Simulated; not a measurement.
Reactions of C$_{4}$H$_{5}$Cl (`C=CC(=C)Cl`).

Computed with an electronic-structure code on PBE0-D4/def2-TZVP structures; ΔE is electronic, products minus reactants. CCSD(T)/CBS adds triple-zeta CCSD(T) − MP2 to the extrapolated MP2 energy (def2 sets, frozen cores). This one scheme is used for every species. DFT in def2-TZVPP. For Ge, Se outer-core shells are correlated without core-valence functions, which leaves a few kJ/mol of doubt a bond. Scalar relativity is left out up to krypton. Each species was taken in one conformer, which may not be the lowest.

```
                                                reaction  CCSD(T)/CBS(def2) (kJ/mol)
`C=CC(=C)Cl` + `[GeH3][SeH]` → `C=C[Se][GeH3]` + `C=CCl`                           ?
                  `C=CC(=C)Cl` + NH₃ → `C=CC(=C)N` + HCl                          -9
        `C=CC(=C)Cl` + `CC[SeH]` → `C=C[Se]CC` + `C=CCl`                          26
              `C=CC(=C)Cl` + CH₃OH → `C=C(Cl)OC` + `C=C`                          48
```

Problem. Fill in the missing values. (Estimate.)

Solution. The program gave: `C=CC(=C)Cl` + `[GeH3][SeH]` → `C=C[Se][GeH3]` + `C=CCl`: +35.5 kJ/mol.

Largest T1 diagnostic: 0.012, for `C=CC(=C)N`.

Wall times of runs on species here: PBE0-D4/def2-TZVP vibrational analysis (9 runs), 1.5 s to 3.2 min each. They ran on 2 to 4 threads of various AMD EPYC, Arm Neoverse and Intel Xeon processors (where recorded). Some shared hosts; development build.
